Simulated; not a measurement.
Cost and result up the ladder for Mo₂C₂ (4 atoms). Total charge 0; singlet. Geometry: PBE0-D4/def2-TZVP.

Cartesian coordinates in Å:
```
Mo 0.045 0.705 1.153
Mo -0.916 -0.914 0.394
C 0.638 -0.545 -0.748
C 0.233 0.753 -0.800
```

The program on 4 threads of Arm Neoverse V1 on a shared host. Times are rough, and most runs start from the orbitals of an earlier one. No level here is sound enough to serve as a yardstick. Binding counts from free atoms at the same level (Mo septet, C triplet; other spins of the atoms weren't run), without zero-point energy or a counterpoise term.

In the def2 sets Mo takes a core potential; there is no spin–orbit coupling. HSE06 is defined as in plane-wave codes, on full-range PBE exchange. No other spin state of charge 0 was run. Another isomer (triplet) lies 0.62 eV lower at PBE0-D4/def2-TZVP; other spin states weren't run for this one.

Run but left out: BHLYP-D4/def2-TZVP (restricted singlet, unstable in another Hartree–Fock run and untested here); CCSD(T)/def2-TZVPP (restricted singlet, unstable towards broken spin symmetry).

```
                         level  functions  wall time  binding energy per atom (eV)                        remarks
PBE-D4/def2-TZVP (with forces)        142      1.9 s                          4.15  restricted SCF unstable in HF
            HSE06-D4/def2-TZVP        142      2.6 s                          3.43  restricted SCF unstable in HF
             PBE0-D4/def2-TZVP        142      2.7 s                          3.41  restricted SCF unstable in HF
           r2SCAN-D4/def2-TZVP        142      3.6 s                          3.46  restricted SCF unstable in HF
```
